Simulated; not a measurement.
All-electron atom: Rf in [Rn] 5f14 6d2 7s1 7p1 (not the ground configuration). Method: non-relativistic Kohn-Sham, PBEsol, spin-polarised, spherical densities, point nucleus; open shells are filled with parallel spins first (spin-orbit coupling, left out, can overturn this in heavy ions); relativity is left out, which matters for an element this heavy; computed with a radial shooting solver on a logarithmic mesh with Libxc functionals.

Radial electron density D(r) = 4 pi r^2 rho(r):

r (bohr),D(r) (e/bohr),spin D(r)
0.001546,17.74,0.000242
0.002146,30.18,0.000408
0.003003,49.49,0.000658
0.004168,74.96,0.000963
0.005787,103.7,0.00124
0.008097,127.8,0.00128
0.01124,135.8,0.000888
0.01573,128.9,0.000370
0.02184,131.2,0.00142
0.03031,164.1,0.00694
0.04242,197.1,0.0191
0.05888,183.1,0.0350
0.0824,177.6,0.0411
0.1144,197.9,0.00978
0.1588,154.2,-0.000976
0.2222,148.7,0.0768
0.3084,129.0,0.0180
0.4316,59.02,0.0797
0.5992,61.62,0.140
0.8318,39.96,-0.0255
1.164,18.32,0.430
1.616,9.254,0.950
2.261,3.024,1.05
3.139,1.140,0.948
4.357,0.6471,0.641
6.097,0.2300,0.230
8.464,0.04117,0.0412
11.84,0.003157,0.00316

D(r) has 5 maxima, at r = 0.0110, 0.0449, 0.111, 0.251, 0.599 bohr, and minima at 0.0183, 0.0725, 0.189, 0.471 bohr, inside which lie 1.89, 11.40, 31.59, 62.01 electrons.

Run time: the calculation behind this took 0.3 s of wall time on one thread (processor not recorded).
